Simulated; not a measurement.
Values are calculated unless marked as measured or tabulated.
Neutral lawrencium, configuration [Rn] 5f14 7s2 7p1.

Code: a radial shooting solver on a logarithmic mesh with Libxc functionals. Model: scalar-relativistic Kohn-Sham, BP86, spin-unpolarised, spherical densities, finite nucleus; Fermi nuclear charge, rms radius 5.95 fm (estimated from 0.836 A^(1/3) + 0.57 fm).

Energy parts (eV):
total: -1020299.09
kinetic: 1268280.93
electron-nucleus: -2645701.88
Hartree: 373045.63
exchange-correlation: -15923.77

Orbitals (lengths in bohr, moments of r in powers of bohr):
| orbital | occ. | eigenvalue (eV) | <r> | <r^4> | <r^2> |
|---|---|---|---|---|---|
| 1s | 2 | -153764.5 | 0.01143 | 1.044e-07 | 0.0001868 |
| 2s | 2 | -30088.90 | 0.04790 | 0.00001344 | 0.002747 |
| 2p | 6 | -23835.16 | 0.04633 | 0.00001403 | 0.002640 |
| 3s | 2 | -7862.572 | 0.1241 | 0.0004732 | 0.01768 |
| 3p | 6 | -6169.252 | 0.1311 | 0.0006257 | 0.01999 |
| 3d | 10 | -4950.561 | 0.1201 | 0.0004929 | 0.01685 |
| 4s | 2 | -2130.941 | 0.2658 | 0.009059 | 0.07974 |
| 4p | 6 | -1580.619 | 0.2917 | 0.01349 | 0.09655 |
| 4d | 10 | -1116.107 | 0.3012 | 0.01650 | 0.1042 |
| 4f | 14 | -655.6162 | 0.2897 | 0.01619 | 0.09721 |
| 5s | 2 | -500.2975 | 0.5353 | 0.1429 | 0.3203 |
| 5p | 6 | -322.1655 | 0.6103 | 0.2479 | 0.4180 |
| 5d | 10 | -160.7932 | 0.7019 | 0.4689 | 0.5594 |
| 6s | 2 | -73.3865 | 1.173 | 3.408 | 1.537 |
| 6p | 6 | -32.5140 | 1.503 | 9.944 | 2.551 |
| 5f | 14 | -14.4731 | 0.9900 | 3.082 | 1.196 |
| 7s | 2 | -6.7044 | 3.325 | 246.2 | 12.53 |
| 7p | 1 | -2.0207 | 5.166 | 1545 | 30.60 |

The highest occupied level is 7p at -2.021 eV. Summed over all electrons, <r^2> = 103.0 bohr^2, which gives a Langevin (diamagnetic) susceptibility term of -81.6 x 10^-6 cm^3/mol.

The calculation behind this took 0.2 s of wall time on one thread (processor not recorded).
